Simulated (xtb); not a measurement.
HF₂, charge -1, singlet, geometry from GFN2-xTB; GFN1-xTB (xtb).

Here is a job for xtb.
```
$ xtb mol.xyz --gfn 1 --chrg -1 --etemp 3000 --json

# file mol.xyz
3

F     -0.00000000    -0.00000000    -1.14069843
H      0.00000000     0.00000000     0.00000000
F      0.00000000     0.00000000     1.14069843
```

The log (banner, timings and long lists left out):

```
   ID    Z sym.   atoms
    1    9 F      1, 3
    2    1 H      2

           -------------------------------------------------
          |                Calculation Setup                |
           -------------------------------------------------

           -------------------------------------------------
          |                 G F N 1 - x T B                 |
           -------------------------------------------------

          ...................................................
          :                      SETUP                      :
          :.................................................:
          :  # basis functions                  10          :
          :  # atomic orbitals                  10          :
          :  # shells                            6          :
          :  # electrons                        16          :
          :  # halogen bonds                     0          :
          :  max. iterations                   250          :
          :  Hamiltonian                  GFN1-xTB          :
          :  restarted?                      false          :
          :  GBSA solvation                  false          :
          :  PC potential                    false          :
          :  electronic temp.         3000.0000000     K    :
          :  accuracy                    1.0000000          :
          :  -> integral cutoff          0.2500000E+02      :
          :  -> integral neglect         0.1000000E-07      :
          :  -> SCF convergence          0.1000000E-05 Eh   :
          :  -> wf. convergence          0.2000000E-04 e    :
          :  Broyden damping             0.4000000          :
          :  net charge                         -1          :
          :  unpaired electrons                  0          :
          ...................................................

 iter      E             dE          RMSdq      gap      omega  full diag
   1    -11.0671900 -0.110672E+02  0.378E+00   10.52       0.0  T
   2    -11.0673331 -0.143148E-03  0.223E+00   10.35       1.0  T
   3    -11.0673784 -0.453217E-04  0.750E-02   10.16       1.0  T
   4    -11.0673798 -0.138356E-05  0.107E-02   10.18       5.4  T
   5    -11.0673799 -0.342471E-07  0.137E-05   10.19    4221.0  T
   6    -11.0673799 -0.746070E-13  0.230E-06   10.19   25106.2  T

   *** convergence criteria satisfied after 6 iterations ***

         :::::::::::::::::::::::::::::::::::::::::::::::::::::
         ::                     SUMMARY                     ::
         :::::::::::::::::::::::::::::::::::::::::::::::::::::
         :: total energy             -11.063350695768 Eh    ::
         :: gradient norm              0.008926341953 Eh/a0 ::
         :: HOMO-LUMO gap             10.186317264382 eV    ::
         ::.................................................::
         :: SCC energy               -11.067379867702 Eh    ::
         :: -> electrostatic           0.257062206168 Eh    ::
         :: repulsion energy           0.004177812365 Eh    ::
         :: dispersion energy         -0.000148640431 Eh    ::
         :: halogen bond corr.         0.000000000000 Eh    ::
         :: add. restraining           0.000000000000 Eh    ::
         :: total charge              -0.999999999904 e     ::
         :::::::::::::::::::::::::::::::::::::::::::::::::::::

           -------------------------------------------------
          |                Property Printout                |
           -------------------------------------------------

    * Orbital Energies and Occupations

         #    Occupation            Energy/Eh            Energy/eV
      -------------------------------------------------------------
         1        2.0000           -0.4880500             -13.2805
         2        2.0000           -0.4588607             -12.4862
         3        2.0000           -0.2590899              -7.0502
         4        2.0000           -0.2006249              -5.4593
         5        2.0000           -0.2006249              -5.4593
         6        2.0000           -0.1956877              -5.3249
         7        2.0000           -0.1956877              -5.3249
         8        2.0000           -0.1816146              -4.9420 (HOMO)
         9                          0.1927257               5.2443 (LUMO)
        10                          0.5858171              15.9409
      -------------------------------------------------------------
                  HL-Gap            0.3743403 Eh           10.1863 eV
             Fermi-level            0.0081465 Eh            0.2217 eV

  Mulliken/CM5 charges         n(s)   n(p)   n(d)
     1F    -0.69506 -0.73474   1.915  5.780  0.000
     2H     0.39011  0.46947   0.610  0.000  0.000
     3F    -0.69506 -0.73474   1.915  5.780  0.000

Wiberg/Mayer (AO) data.
largest (>0.10) Wiberg bond orders for each atom

 ---------------------------------------------------------------------------
     #   Z sym  total        # sym  WBO       # sym  WBO       # sym  WBO
 ---------------------------------------------------------------------------
     1   9 F    0.522 --     2 H    0.434
     2   1 H    0.867 --     1 F    0.434     3 F    0.434
     3   9 F    0.522 --     2 H    0.434
 ---------------------------------------------------------------------------

Topologies differ in total number of bonds
Writing topology from bond orders to xtbtopo.mol

 dipole moment from electron density (au)
     X       Y       Z
  -0.0000   0.0000  -0.0000  total (Debye):    0.000

           -------------------------------------------------
          | TOTAL ENERGY              -11.063350695768 Eh   |
          | GRADIENT NORM               0.008926341953 Eh/α |
          | HOMO-LUMO GAP              10.186317264382 eV   |
           -------------------------------------------------

normal termination of xtb
```
